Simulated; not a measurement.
A set of 12 reactions (ligand exchange), with CCSD(T)/CBS values in kJ/mol:

```json
{"reaction": "`O[SiH2][GeH3]` + `BNC` → `B[N](C)[GeH3]` + `O[SiH3]`", "ΔE": "11.8"}
{"reaction": "`[SiH3][GeH2][SH]` + `C=C(N)S` → `C=C(N)S[SiH3]` + `[SH][GeH3]`", "ΔE": "-42.8"}
{"reaction": "`[GeH3][C]#[C][GeH3]` + `CO[SiH](O)F` → `CO[SiH](F)[O][GeH3]` + `C#[C][GeH3]`", "ΔE": "-20.8"}
{"reaction": "`CC(=O)O[SiH2]F` + `O[SiH3]` → `F[SiH2]O[SiH3]` + `CC(=O)O`", "ΔE": "-32.6"}
{"reaction": "`[CH3][GaH][SH]` + `SS` → `[CH3][GaH][S]S` + H₂S", "ΔE": "2.9"}
{"reaction": "`[SH][GaH][SH]` + `O[SiH3]` → `[SiH3][O][GaH][SH]` + H₂S", "ΔE": "13.8"}
{"reaction": "`[SiH3]O[CH](S)[InH2]` + H–F → `[F][InH2]` + `[SiH3]OCS`", "ΔE": "-86.5"}
{"reaction": "`[SiH3]OC([SiH3])S` + HBr → `[SiH3]Br` + `[SiH3]OCS`", "ΔE": "-96.3"}
{"reaction": "`ClB[CH2][SnH3]` + `N=C=O` → `O=C=[N][SnH3]` + `CBCl`", "ΔE": "-39.1"}
{"reaction": "`NB1[SiH2]C1[AsH2]` + `O[SiH3]` → `[SiH3]O[AsH2]` + `NB1C[SiH2]1`", "ΔE": "22.6"}
{"reaction": "`C#C[O][Zn][CH3]` + `C[Si](C)(C)O` → `[CH3][Zn][O][Si](C)(C)C` + `C#CO`", "ΔE": "11.4"}
{"reaction": "`C[Si](F)(F)CO` + `N=C=O` → `C[Si](F)(F)N=C=O` + CH₃OH", "ΔE": "-119.1"}
```

Calculated with an electronic-structure code (gas phase, PBE0-D4/def2-TZVP geometries, no zero-point term in ΔE). CCSD(T)/CBS adds triple-zeta CCSD(T) − MP2 to the extrapolated MP2 energy (def2 sets, frozen cores). This one scheme is used for every species. Functionals use def2-TZVPP. B3LYP here is the variant with VWN-RPA as its local correlation; programs differ in this. def2 core potentials past Kr. For As, Br, Ga, Ge, In, Sn outer-core shells are correlated without core-valence functions, which leaves a few kJ/mol of doubt a bond. Scalar relativity is left out up to krypton. One conformer a species, not always the lowest.

Q: Give the mean, mean absolute and largest difference (level minus CCSD(T)/CBS, kJ/mol) for: r2SCAN-D4, ωB97X-V, ωB97M-V, PBE, r2SCAN, PBE0, B3LYP, HF/def2-TZVPP, SCS-MP2/def2-TZVPP, CCSD/def2-TZVPP, HF/def2-QZVPP, MP2/def2-QZVPP, MP2/CBS(def2), CCSD/CBS(def2). (Estimate.)

A: the program gave:
| level | mean | mean absolute | largest |
| --- | --- | --- | --- |
| r2SCAN-D4 | 0.8 | 3.7 | -10.6 |
| ωB97X-V | -2.7 | 5.0 | -18.2 |
| ωB97M-V | -0.9 | 3.5 | -10.3 |
| PBE | 5.2 | 8.1 | 21.2 |
| r2SCAN | 0.6 | 4.5 | -12.9 |
| PBE0 | 2.9 | 6.7 | 17.7 |
| B3LYP | -3.5 | 8.8 | -28.2 |
| HF/def2-TZVPP | -14.7 | 17.9 | -47.4 |
| SCS-MP2/def2-TZVPP | -4.1 | 4.5 | -13.0 |
| CCSD/def2-TZVPP | -2.3 | 3.3 | -7.0 |
| HF/def2-QZVPP | -15.9 | 19.1 | -50.5 |
| MP2/def2-QZVPP | -0.5 | 3.3 | -8.7 |
| MP2/CBS(def2) | 0.1 | 3.7 | 8.9 |
| CCSD/CBS(def2) | -2.0 | 2.7 | -7.0 |

The largest T1 diagnostic in the set is 0.018, for `N=C=O` (customary mark 0.02).

CCSD(T)/CBS is a level of theory with its own doubt, and the functionals carry their triple-zeta basis error, so these figures describe this set and don't rank the functionals.

Wall-clock times of runs on species here (2 to 19 atoms): PBE0-D4/def2-TZVPP single point (42 runs), 0.15 to 25 s each on 2 to 4 threads, plus one NVIDIA H100 GPU for 3 of the runs; B97M-V/def2-TZVPP single point (37 runs), 0.45 to 19 s each on 2 to 4 threads, plus one NVIDIA H100 GPU for 2 of the runs; wB97M-V/def2-TZVPP single point (42 runs), 0.55 to 30 s each on 2 to 4 threads, plus one NVIDIA H100 GPU for 3 of the runs; PBE0-D4/def2-TZVP relaxation (42 runs), 0.6 s to 2.6 min each on 2 to 4 threads, plus one NVIDIA H100 GPU for 7 of the runs; MP2/def2-QZVPP single point (29 runs), 4 to 52 s each on 2 to 4 threads, plus one NVIDIA H100 GPU for 4 of the runs; PBE0-D4/def2-TZVP vibrational analysis (36 runs), 1.2 s to 4.9 min each on 2 to 4 threads, plus one NVIDIA H100 GPU for 5 of the runs. They ran on various AMD EPYC, Arm Neoverse and Intel Xeon processors (where recorded). Some hosts and some GPUs were shared, and the program was a development build.
